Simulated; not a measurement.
`[SeH]C1=NCO1` + `C[BH][AlH2]` → `[AlH2][BH]C[SeH]` + `C1=NCO1`  (formal exchange of groups at the Se–C bond)

Calculated with an electronic-structure code (gas phase, PBE0-D4/def2-TZVP geometries, no zero-point term in ΔE). CCSD(T)/CBS is the MP2 limit (def2-TZVPP, def2-QZVPP) plus CCSD(T) − MP2 in def2-TZVPP, frozen cores. DFT in def2-TZVPP. B3LYP here is the variant with VWN-RPA as its local correlation; programs differ in this. For Se outer-core shells are correlated without core-valence functions, which leaves a few kJ/mol of doubt a bond. Scalar relativity is left out up to krypton. One conformer a species, not always the lowest. Close contacts that the SMILES don't draw, and that count in the energies: Se···Al 2.75 Å in `[AlH2][BH]C[SeH]`.

| level | ΔE (kJ/mol) | difference from CCSD(T)/CBS |
| --- | --- | --- |
| PBE-D4 | -8.6 | 5.2 |
| PBE0-D4 | -10.6 | 3.2 |
| B3LYP-D4 | -1.5 | 12.3 |
| ωB97X-V | -7.8 | 6.0 |
| ωB97M-V | -10.1 | 3.7 |
| B2PLYP | -0.9 | 12.9 |
| PBE0 | -7.8 | 6.0 |
| B3LYP | 4.1 | 17.9 |
| MP2/def2-TZVPP | -8.2 | 5.6 |
| CCSD/def2-TZVPP | -10.1 | 3.7 |
| CCSD(T)/def2-TZVPP | -11.9 | 1.9 |
| HF/def2-QZVPP | 3.0 | 16.8 |
| MP2/def2-QZVPP | -9.2 | 4.6 |
| SCS-MP2/def2-QZVPP | -7.8 | 6.0 |
| HF/CBS(def2) | 3.0 | 16.8 |
| CCSD/CBS(def2) | -12.0 | 1.8 |
| CCSD(T)/CBS | -13.8 | 0 |

Largest T1 diagnostic among the species: 0.015.

The D4 term adds −5.6 kJ/mol with B3LYP and −2.7 kJ/mol with PBE0; it sums over pairs of atoms, weighted by their polarisabilities, and B3LYP, whose exchange is more repulsive, gets the larger term. In def2-TZVPP, CCSD(T) changes the Hartree–Fock value by −14.6 kJ/mol (the triples alone add −1.8 kJ/mol) and MP2 changes it by −10.8 kJ/mol.

CCSD(T)/CBS has its own doubt, a few kJ/mol and more with outer-core shells, so smaller differences from it don't rank the levels.

Wall-clock times of runs on species here (7 to 10 atoms): PBE-D4/def2-TZVPP single point (4 runs), 1.1 to 2.6 s each; B3LYP-D4/def2-TZVPP single point (4 runs), 1.3 to 4.9 s each; wB97X-V/def2-TZVPP single point (4 runs), 2.8 to 8 s each; wB97M-V/def2-TZVPP single point (4 runs), 3.6 to 13 s each; PBE0-D4/def2-TZVP relaxation (4 runs), 6 to 42 s each; CCSD(T)/def2-TZVPP single point (4 runs), 9.5 s to 2.2 min each. They ran on 2 to 4 threads of various AMD EPYC and Arm Neoverse processors. The hosts were shared with other jobs. The program was a development build.
